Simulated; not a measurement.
Geometry (Å), basis def2-TZVPD:
```xyz
3

Zn    -0.87174    -0.03616     0.06870
Br     0.19900     1.69684    -1.36015
Br     0.54820    -1.66585     1.30127
```

Output of a run of the program:

```
WARN dft: RAYON_NUM_THREADS=1 ignored (pool sized by the plan → 1); use --threads N
Functional definition: r2SCANh
integrals: 0.16 GiB planned
1135 factors; integrals over basis functions are off by at most 7.6e-4 eV
mean field: 1.77 GiB planned
mean field evaluation 1: about -188514.2853 eV, gradient 2.5e1 eV
mean field evaluation 2: about -188512.1219 eV, gradient 4.9e1 eV
mean field evaluation 4: about -188515.5269 eV, gradient 1.3e0 eV
mean field evaluation 8: about -188515.5586 eV, gradient 6.0e-2 eV
mean field evaluation 16: about -188515.5586 eV, gradient 9.1e-6 eV
mean field -188515.55857241 eV, -6927.8189971012 hartree, gradient 9.3e-6 eV, S^2 0.753864; 0 other end points of the search recorded, 0 dependent functions left out
the calculation of the forces begins
reference -188515.55861000 eV, -6927.8189984824 hartree; 51, 50 occupied and 114, 115 virtual orbitals, 1135 factors
Total energy: -188515.55861000 eV, -6927.8189984824 hartree
Atom 0 at    -0.871745    -0.036157     0.068696 Å, force     0.272797     0.011315    -0.021497 eV/Å
Atom 1 at     0.199005     1.696839    -1.360152 Å, force    -0.113828    -0.223005     0.182770 eV/Å
Atom 2 at     0.548205    -1.665848     1.301270 Å, force    -0.158969     0.211690    -0.161272 eV/Å
Dipole moment:    -0.128805    -0.005342     0.010150 e Å
```

Task: Write an input that produces this run.

Result: This is not unique; one that fits is 
Input:
```yaml
crystal:
  periodic: [false, false, false]
  atoms:
    - {symbol: Zn, position_ang: [-0.87174467, -0.03615657, 0.06869628]}
    - {symbol: Br, position_ang: [0.19900499, 1.69683935, -1.36015227]}
    - {symbol: Br, position_ang: [0.54820473, -1.66584801, 1.30126975]}
basis:
  gaussian:
    orbitals: def2-TZVPD
hamiltonian:
  xc: {name: r2SCANh}
total_charge: -1
magnetization: {spin_polarized: true, initial_magnetization: 1}
output: {forces: true}
```
